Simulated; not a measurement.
Reaction (ligand exchange at the Si–C bond): `[SiH3]/C=C(\[SiH3])Cl` + `NC(N)O` → `NC(O)N[SiH3]` + `[SiH3]/C=C/Cl`

Isolated molecules relaxed with PBE0-D4/def2-TZVP; ΔE leaves out vibrations. CCSD(T)/CBS is the MP2 limit (def2-TZVPP, def2-QZVPP) plus CCSD(T) − MP2 in def2-TZVPP, frozen cores. Double bonds are as drawn, so ΔE can hold a change between cis and trans. Functionals use def2-TZVPP. B3LYP here is the variant with VWN-RPA as its local correlation; programs differ in this. Each species was taken in one conformer, which may not be the lowest.

```csv
level,ΔE (kJ/mol)
r2SCAN-D4,-52.5
B2PLYP,-57.3
B3LYP,-58.6
MP2/def2-TZVPP,-54.8
CCSD(T)/def2-TZVPP,-54.6
HF/def2-QZVPP,-70.1
SCS-MP2/def2-QZVPP,-55.9
MP2/CBS(def2),-52.0
```

(1) What does CCSD(T)/CBS give? (Estimate.)

Largest T1 diagnostic among the species: 0.012.

Results:

(1) The calculation gave: -51.8 kJ/mol. The listed levels differ from it by -0.7, -5.5, -6.8, -3.0, -2.8, -18.3, -4.1, -0.2 kJ/mol.

From PBE to PBE0 (25 % exact exchange), in def2-TZVPP and without D4, ΔE moves by −4.0 kJ/mol. In def2-TZVPP, CCSD(T) changes the Hartree–Fock value by +15.2 kJ/mol (the triples alone add +3.0 kJ/mol) and MP2 changes it by +15.1 kJ/mol.

CCSD(T)/CBS has its own doubt, a few kJ/mol and more with outer-core shells, so smaller differences from it don't rank the levels.

Wall times of runs on species here (9 to 13 atoms): PBE0-D4/def2-TZVPP single point (4 runs), 2.1 to 6.5 s each; MP2/def2-QZVPP single point (4 runs), 15 to 34 s each; PBE0-D4/def2-TZVP relaxation (4 runs), 18 to 39 s each; CCSD(T)/def2-TZVPP single point (4 runs), 63 s to 4.5 min each. They ran on 2 to 4 threads of various AMD EPYC and Arm Neoverse processors. The hosts were shared, and the program was a development build.
